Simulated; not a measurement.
Reactions of B2FH5Sn, SMILES `[BH2][SnH2][BH]F`.

Gas-phase electronic energies from the program, PBE0-D4/def2-TZVP geometries. CCSD(T)/CBS is the MP2 limit (def2-TZVPP, def2-QZVPP) plus CCSD(T) − MP2 in def2-TZVPP, frozen cores. Functionals use def2-TZVPP. Elements past krypton have def2 core potentials. For Sn outer-core shells are correlated without core-valence functions, which leaves a few kJ/mol of doubt a bond. One conformer a species, not always the lowest.

```tsv
reaction	B2PLYP (kJ/mol)	ωB97M-V (kJ/mol)	CCSD/CBS(def2) (kJ/mol)	ωB97X-V (kJ/mol)	CCSD(T)/CBS(def2) (kJ/mol)
`[BH2][SnH2][BH]F` + `C[SiH](N)O` → `C[SiH](N)BF` + `[BH2][SnH2][OH]`	118	121	119	112	118
`[BH2][SnH2][BH]F` + `CBCF` → `CBBF` + `[BH2][SnH2][CH2]F`	53	55	51	50	52
`[BH2][SnH2][BH]F` + `OB[SiH3]` → `FBB[SiH3]` + `[BH2][SnH2][OH]`	125	127	121	120	123
`[BH2][SnH2][BH]F` + `FB(F)[SiH3]` → `FBB(F)F` + `[BH2][SnH2][SiH3]`	-35	-34	-37	-35	-35
`[BH2][SnH2][BH]F` + `NBCl` → `[BH2][SnH2][NH2]` + `FBBCl`	164	167	159	159	160
`[BH2][SnH2][BH]F` + `O[SiH2][SiH3]` → `[BH2][SnH2][OH]` + `FB[SiH2][SiH3]`	69	71	70	64	68
`[BH2][SnH2][BH]F` + `[SiH3]C1N[SiH2]1` → `[BH2][SnH2][SiH3]` + `FBC1N[SiH2]1`	-80	-79	-78	-78	-78
```

Largest T1 diagnostic: 0.015, for `[BH2][SnH2][BH]F`.

Wall-clock times of runs on species here (6 to 12 atoms): PBE0-D4/def2-TZVPP single point (19 runs), 0.7 to 5.5 s each; PBE0-D4/def2-TZVP vibrational analysis (16 runs), 21 s to 2.8 min each. They ran on 2 to 4 threads of various AMD EPYC, Arm Neoverse and Intel Xeon processors (where recorded). Some hosts were shared, and the program was a development build.
